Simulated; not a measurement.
Program: an electronic-structure code. Geometries: PBE0-D4/def2-TZVP. ΔE: electronic, gas phase. CCSD(T)/CBS is the MP2 limit (def2-TZVPP, def2-QZVPP) plus CCSD(T) − MP2 in def2-TZVPP, frozen cores. This one scheme is used for every species. Functionals use def2-TZVPP. B3LYP here is the variant with VWN-RPA as its local correlation; programs differ in this. Scalar relativity is left out up to krypton. Each species was taken in one conformer, which may not be the lowest.

`[F][Zn][CH2][SiH3]` + CH₃SH → `C[S][Zn][F]` + `C[SiH3]`  (ligand exchange at a Zn–C bond)

```csv
level,ΔE (kJ/mol)
PBE-D4,-73.7
B3LYP-D4,-77.0
ωB97X-V,-75.4
r2SCAN,-77.7
MP2/def2-TZVPP,-68.8
HF/def2-QZVPP,-93.5
MP2/def2-QZVPP,-73.9
HF/CBS(def2),-93.8
```

Q: What does CCSD(T)/CBS give? (Best estimate.)

A: the program gave: -77.3 kJ/mol. The listed levels differ from it by 3.6, 0.3, 1.9, -0.4, 8.5, -16.2, 3.4, -16.5 kJ/mol.

Largest T1 diagnostic among the species: 0.015.

In def2-TZVPP, CCSD(T) changes the Hartree–Fock value by +21.8 kJ/mol (the triples alone add +1.8 kJ/mol) and MP2 by +22.6 kJ/mol.

Wall-clock times of runs on species here (6 to 9 atoms): PBE-D4/def2-TZVPP single point (4 runs), 0.4 to 2 s each; PBE0-D4/def2-TZVP vibrational analysis (3 runs), 7.5 to 71 s each. They ran on 4 threads of Arm Neoverse V2 or Intel Xeon 6975P-C. The hosts were shared, and the program was a development build.
